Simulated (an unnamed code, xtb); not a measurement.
# Isomers of C8H11N in order of energy

9 gas-phase structures of C8H11N, from a drawn sample of its isomers (lower ones may exist). Each was relaxed with GFN2-xTB; where two conformers were screened, the lower at r2SCAN-D4/def2-SVP is listed:

A. `CN[C@]12C=C[C@H](C=C1)C2`, a singlet
B. `C/C=C1\CC[C@H](C#N)C1`, a singlet
C. `C=C/N=C1/C=CCCC1`, a singlet
D. `CN[C@@]12C=CC[C@@H]1C=C2`, a singlet
E. `C[C@@H]1CCn2cccc21`, a singlet
F. `Cn1cccc1C1CC1`, a singlet
G. `CCNc1ccccc1`, a singlet
H. `C#C[C@@H]1CC=N[C@H]1CC`, a singlet
I. `[H]/N=C/C1=C[C@H]2C[C@@H](C1)C2`, a singlet

Which do you expect lowest at r2SCAN-D4/def2-SVP, and how would the others follow?

Calculated order at r2SCAN-D4/def2-SVP: G (0.000), E (0.222), B (1.079), F (1.131), C (1.449), I (1.709), A (2.509), D (2.609), H (2.634) eV. Less than 1 kcal/mol parts D and H, so the order within that pair means little.

Energies above the lowest of each column, in eV; the last columns are at B3LYP/def2-SVP geometries and were run for some of them only (a dash: not run or not comparable):

| structure | GFN2-xTB | HF/STO-3G | r2SCAN-D4/def2-SVP | B3LYP/def2-SVP | PBE0-D4/def2-TZVP |
| --- | --- | --- | --- | --- | --- |
| G | 0.731 | 0.882 | 0.000 | 0.000 | 0.000 |
| E | 0.000 | 0.000 | 0.222 | 0.378 | 0.130 |
| B | 1.609 | 0.451 | 1.079 | 0.992 | 0.855 |
| F | 0.973 | 1.749 | 1.131 | 1.262 | 1.072 |
| C | 1.866 | 2.440 | 1.449 | 1.340 | 1.315 |
| I | 1.884 | 1.828 | 1.709 | 1.832 | – |
| A | 2.269 | 2.425 | 2.509 | – | – |
| D | 2.571 | 2.654 | 2.609 | – | – |
| H | 2.529 | 2.425 | 2.634 | – | – |

PBE0-D4/def2-TZVP puts G lowest of those it was run on; GFN2-xTB picks E, HF/STO-3G picks E. Some further structures that were screened fall inside this span and aren't listed. Flexible structures stand in one conformer each, not always the lowest. Frequencies (GFN2-xTB) were run for B, C, E, F, G alone.

Over these structures GFN2-xTB departs from r2SCAN-D4/def2-SVP by 0.304 eV on average once a common shift is removed. The r2SCAN-D4/def2-SVP energy: about 2.1 s on a shared host (unnamed code).

Hardware for the timed runs behind this: 4 threads of AMD EPYC 7R43 (Zen 3). The machines were shared, and the unnamed code was a development build.
